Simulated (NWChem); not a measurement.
```tsv
	SMILES	formula	geometry optimised at
A	C=C(Cl)I	C2H2ClI	PBE0/def2-SVP
B	C([SiH2]OC)=O	C2H6O2Si	PBE-D3(BJ)/def2-SVP
C	[SnH2]	SnH2, singlet	PBE0/def2-SVP
D	[Cl][Sn][NH2]	SnNH2Cl, singlet	PBE-D3(BJ)/def2-SVP
```

Task: Rank by dipole moment, lowest first, as NWChem gives it at N12/def2-SVP; def2 core potentials past Kr. Flexible species stand in one conformer each, which need not be the lowest.

Result: C (0.70 D), A (0.97 D), B (1.46 D), D (3.23 D)
